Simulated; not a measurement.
Task: All-electron atom: the thorium ion Th+ in [Rn] 6d1 7s2. All-electron calculation, Dirac Kohn-Sham, LDA (Slater exchange, Perdew-Wang correlation), spin-unpolarised, spherical densities, point nucleus; open shells fill j = l - 1/2 first. Program: a radial shooting solver on a logarithmic mesh with Libxc functionals.

Spin-orbit splittings of the eigenvalues, e(l+1/2) - e(l-1/2), with zeta = 2 splitting/(2l+1) and mean radii in bohr:

| shell | occ. | splitting (eV) | zeta (eV) | <r> j=l-1/2 | <r> j=l+1/2 |
|---|---|---|---|---|---|
| 2p | 6 | 3431 | 2288 | 0.04747 | 0.05743 |
| 3p | 6 | 785.8 | 523.9 | 0.1431 | 0.1611 |
| 3d | 10 | 161.3 | 64.51 | 0.1390 | 0.1444 |
| 4p | 6 | ? | ? | 0.3304 | 0.3667 |
| 4d | 10 | 37.49 | 15.00 | 0.3645 | 0.3755 |
| 4f | 14 | 9.560 | 2.732 | 0.3677 | 0.3732 |
| 5p | 6 | 46.78 | 31.19 | 0.7282 | 0.8079 |
| 5d | 10 | 6.869 | 2.748 | 0.9138 | 0.9424 |
| 6p | 6 | 8.049 | 5.366 | 1.709 | 1.929 |
| 6d | 1 | 0.6323 | 0.2529 | 2.797 | 2.912 |

Estimate the 4p splitting.

Result: 202.8 eV (zeta = 135.2 eV).

Time and hardware: the run behind this needed 0.28 s of wall time on one thread (processor not recorded).
